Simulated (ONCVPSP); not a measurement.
## Pseudopotential generation for Po: ONCV, LDA (Perdew-Wang 92), non-relativistic.

ONCVPSP 4.0.1 input, shortened (lines: element, Z, core and valence counts, functional; n l f; lmax; l rc ep ncon nbas qcut; lloc lpopt rc5 dvloc0; l nproj debl; icmod fcfact rcfact), LDA (Perdew-Wang 92), non-relativistic:

```
  Po 84.00   12    3  -001012      upf
    1    0    2.00
    2    0    2.00
    2    1    6.00
    3    0    2.00
    3    1    6.00
    3    2   10.00
    4    0    2.00
    4    1    6.00
    4    2   10.00
    4    3   14.00
    5    0    2.00
    5    1    6.00
    5    2   10.00
    6    0    2.00
    6    1    4.00
    2
    0    2.15    0.00    4    7    2.40
    1    2.00    0.00    3    8    3.60
    2    1.70    0.00    4    8    8.10
    4    4    1.50    3.00
    0    1    2.00
    1    2    3.00
    2    2    2.00
    3    2.50    1.25
```

All-electron outer shells of the reference configuration (LDA (PZ), non-relativistic, ld1.x):

| shell | level (eV) | outermost node (bohr) | outermost maximum (bohr) |
| --- | --- | --- | --- |
| 5s | -136.79 | 0.48 | 0.83 |
| 5p | -99.46 | 0.49 | 0.88 |
| 5d | -37.72 | 0.50 | 0.99 |
| 6s | -13.43 | 1.07 | 2.00 |
| 6p | -5.93 | 1.15 | 2.36 |

Question: Does the generator finish with these settings?

Answer: Yes, a potential is produced and its reference levels are reproduced.

Question: Estimate the cutoffs (Ha) at which the residual kinetic energy of the hardest occupied pseudo-wave falls to 1 and 0.1 mHa per electron.

Answer: 26 Ha and 30 Ha.

Question: Does the potential have ghost states?

Answer: Ghosts flagged at negative energy: s at -7.1 eV; no localised positive-energy state flagged. A true bound ghost makes a file unfit for plane-wave use.

Question: Which valence shell sets the plane-wave cutoff?

Answer: 5d: 26 Ha for 1 mHa per electron, against 22 Ha for 6s.

Question: Tests: 5d10 6s2 6p3; 5d10 6s2 6p2; 5d10 6s2 6p1; 5d10 6s0 6p6. Which has the largest error in its energy relative to the reference configuration, and how large is it?

Answer: 5d10 6s2 6p1, with +119 meV (all-electron minus pseudo) on +52.17 eV.

Timing: the ONCVPSP run behind this took 3.5 s of wall time on one thread (processor not recorded).
